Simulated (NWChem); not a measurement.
|  | SMILES | formula | geometry optimised at |
|---|---|---|---|
| A | [I][PbH] | PbHI, singlet | PBE-D3(BJ)/def2-SVP |
| B | [CH3][GeH] | CH4Ge, singlet | PBE-D3(BJ)/def2-SVP |
| C | OB(N)O | BNH4O2 | B3LYP/6-31G* (spherical d) |
| D | [Sn]([O]C)[NH2] | CH5NOSn, singlet | PBE-D3(BJ)/def2-SVP |

Problem. Rank by dipole moment, lowest first, as NWChem gives it at B3LYP/def2-TZVP; def2 core potentials past Kr. Flexible species stand in one conformer each, which need not be the lowest.

Solution. B (0.62 D), C (1.19 D), D (2.02 D), A (3.58 D)
